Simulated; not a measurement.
The numbers below are computed, except where a source is named.
Th9+, 81 electrons, occupied as [Hg] 6p1 (the NIST ground configuration). Level of theory: scalar-relativistic Kohn-Sham, PBE, spin-unpolarised, spherical densities, point nucleus (a radial shooting solver on a logarithmic mesh with Libxc functionals).

Normalised radial functions P(r) = r R(r), r in bohr:

r,5s
0.0005558,0.0928
0.0007532,0.1141
0.001021,0.1392
0.001373,0.1671
0.00186,0.1984
0.002521,0.2305
0.003417,0.2593
0.00463,0.2780
0.006225,0.2767
0.008437,0.2418
0.01143,0.1583
0.0155,0.0177
0.021,-0.1682
0.02846,-0.3483
0.03827,-0.4229
0.05186,-0.2825
0.07029,0.1014
0.09526,0.5155
0.1291,0.5300
0.1736,-0.0555
0.2352,-0.7667
0.3188,-0.6380
0.4321,0.4508
0.5856,1.3802
0.7873,1.2973
1.067,0.6261
1.446,0.1557
1.96,0.0177
2.656,0.0007
3.571,0.0000
4.84,0.0000
6.559,0.0000

5s: eigenvalue -393.70 eV, 4 radial nodes at r = 0.0160, 0.0656, 0.170, 0.387 bohr, <r> = 0.695 bohr, 90 % of the charge inside 0.981 bohr.

Run time: the run behind this needed 0.2 s (wall time) on one thread (processor not recorded).
